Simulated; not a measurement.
Reactions of CH4ClFOSi, SMILES `OC(F)([SiH3])Cl`.

Program: an electronic-structure code. Geometries: PBE0-D4/def2-TZVP. ΔE: electronic, gas phase. CBS: MP2 limit from def2 TZ/QZ plus the TZ coupled-cluster correction, frozen cores. This one scheme is used for every species. DFT in def2-TZVPP. Each species was taken in one conformer, which may not be the lowest.

```tsv
reaction	CCSD/CBS(def2) (eV)	PBE0-D4 (eV)	CCSD(T)/CBS(def2) (eV)
`OC(F)([SiH3])Cl` + `CN[SiH3]` → `[SiH3]CN[SiH3]` + `OC(F)Cl`	-0.12	-0.14	-0.10
`OC(F)([SiH3])Cl` → `O[SiH2]C(F)Cl`	-1.43	-1.26	-1.39
`OC(F)([SiH3])Cl` + H–F → `OC(F)(F)Cl` + SiH₄	0.28	0.18	0.31
`OC(F)([SiH3])Cl` → `CO[SiH](F)Cl`	-4.96	-4.60	-4.87
`OC(F)([SiH3])Cl` → `FCO[SiH2]Cl`	-2.77	-2.56	-2.70
```

Largest T1 diagnostic: 0.012, for `OC(F)([SiH3])Cl`.

Wall times of runs on species here: PBE0-D4/def2-TZVP vibrational analysis (9 runs), 1.2 s to 2.8 min each. They ran on 2 to 4 threads of various AMD EPYC, Arm Neoverse and Intel Xeon processors (where recorded). Some shared hosts; development build.
